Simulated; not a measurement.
All-electron atom: Fm78+ in [Ar] 3d4 (the NIST ground configuration).

All-electron calculation, Dirac Kohn-Sham, PBE, spin-unpolarised, spherical densities, finite nucleus; open shells fill j = l - 1/2 first; Fermi nuclear charge, rms radius 5.89 fm (estimated from 0.836 A^(1/3) + 0.57 fm). Program: a radial shooting solver on a logarithmic mesh with Libxc functionals.

Energy parts (eV):
| part | energy |
|---|---|
| total | -754508.03 |
| kinetic | 1017523.66 |
| electron-nucleus | -1843693.10 |
| Hartree | 80139.93 |
| exchange-correlation | -8478.51 |

Orbitals (lengths in bohr, moments of r in powers of bohr):
orbital,occ.,eigenvalue (eV),<1/r>
1s1/2,2,-148704.2,143.4
2s1/2,2,-33828.30,37.22
2p1/2,2,-33020.65,37.25
2p3/2,4,-27112.90,25.27
3s1/2,2,-12896.14,14.02
3p1/2,2,-12563.91,13.94
3p3/2,4,-11030.06,10.70
3d3/2,4,-10572.51,10.55
3d5/2,0,-10263.20,9.959

The highest occupied level is 3d3/2 at -10572.5 eV. The density falls to 0.001 e/bohr^3 at r = 0.44 bohr.

Run time: the calculation behind this took 0.07 s (wall time) on one thread (processor not recorded).
